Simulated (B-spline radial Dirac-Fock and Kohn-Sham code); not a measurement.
## Compton profile of Fm

System: the free fermium atom in the configuration [Rn] 5f12 7s2.

The run's input, task.json:

```json
{"items": [{
  "Z": 100,
  "q": 0,
  "cfg": [[1, 0, 2], [2, 0, 2], [2, 1, 6], [3, 0, 2], [3, 1, 6], [3, 2, 10], [4, 0, 2], [4, 1, 6], [4, 2, 10], [4, 3, 14], [5, 0, 2], [5, 1, 6], [5, 2, 10], [5, 3, 12], [6, 0, 2], [6, 1, 6], [7, 0, 2]],
  "A": 257,
  "rrms": 5.8852,
  "do": ["scatter"],
  "s": [0.0, 0.05, 0.1, 0.15, 0.2, 0.25, 0.3, 0.35, 0.4, 0.45, 0.5, 0.6, 0.7, 0.8, 0.9, 1.0, 1.1, 1.2, 1.4, 1.6, 1.8, 2.0, 2.5, 3.0, 3.5, 4.0, 5.0, 6.0],
  "pz": [0, 0.1, 0.2, 0.3, 0.4, 0.5, 0.6, 0.8, 1.0, 1.2, 1.4, 1.6, 1.8, 2.0, 2.5, 3.0, 4.0, 5.0, 7.0, 10.0, 15.0, 20.0, 30.0, 40.0, 60.0, 100.0],
  "hv_scatter": [1000, 2000, 5000, 8047.8, 10000, 17479.3, 20000, 30000, 50000, 100000, 200000, 500000, 1000000]
}]}
```

Command: `python xray_run.py task.json out`

Method: the impulse approximation on configuration-average Dirac-Fock orbitals. Computed with a B-spline atomic structure program. pz is in atomic units of momentum; subshell profiles are per electron, for a selection of subshells; open shells are spread over both j values by their weights.

```
 pz   J total   J 2s1/2   J 3d3/2   J 4p3/2   J 7s1/2
  0     13.64    0.0234    0.0218    0.0703      1.87
0.1     13.13    0.0234    0.0218    0.0703      1.63
0.2     11.99    0.0234    0.0218    0.0703      1.07
0.3     10.88    0.0234    0.0218    0.0703     0.558
0.4     10.13    0.0234    0.0218    0.0703     0.242
0.5     9.688    0.0234    0.0218    0.0703     0.103
0.6     9.394    0.0234    0.0218    0.0703    0.0592
0.8     8.861    0.0234    0.0218    0.0703    0.0512
  1     8.259    0.0234    0.0218    0.0702    0.0436
1.2     7.657    0.0234    0.0218    0.0702    0.0291
1.4     7.125    0.0233    0.0218    0.0700    0.0166
1.6     6.680    0.0233    0.0218    0.0698   0.00883
1.8     6.311    0.0233    0.0218    0.0695   0.00487
  2     5.994    0.0232    0.0218    0.0691   0.00325
2.5     5.292    0.0231    0.0218    0.0675   0.00270
  3     4.609    0.0229    0.0218    0.0650   0.00238
  4     3.388    0.0226    0.0218    0.0570  0.000920
  5     2.590    0.0221    0.0218    0.0460  0.000342
  7     1.846    0.0209    0.0217    0.0235  0.000263
 10     1.212    0.0186    0.0209   0.00713  5.71e-05
 15    0.6156    0.0141    0.0173   0.00520  3.20e-05
 20    0.3554   0.00967    0.0121   0.00269  8.63e-06
 30    0.1459   0.00363   0.00424  0.000414  3.48e-06
 40   0.07154   0.00123   0.00128  0.000361  1.61e-06
 60   0.02394  0.000545  0.000131  0.000145    < 1e-6
100  0.005965  0.000387  3.96e-06  1.30e-05    < 1e-6
```

J(0) = 13.64. The 7s1/2 subshell gives the largest part, 27 %.

Mean momentum ⟨p⟩ by subshell (a.u.): 1s1/2 132, 2s1/2 46.8, 2p1/2 60.3, 2p3/2 45.6, 3s1/2 22.8, 3p1/2 27.1, 3p3/2 22.7, 3d3/2 27.3, 3d5/2 26.0, 4s1/2 12.3, 4p1/2 13.8, 4p3/2 12.1, 4d3/2 13.6, 4d5/2 13.1, 4f5/2 14.5, 4f7/2 14.3, 5s1/2 6.33, 5p1/2 6.83, 5p3/2 5.97, 5d3/2 6.13, 5d5/2 5.88, 5f5/2 4.81, 5f7/2 4.64, 6s1/2 2.62, 6p1/2 2.65, 6p3/2 2.09, 7s1/2 0.558.
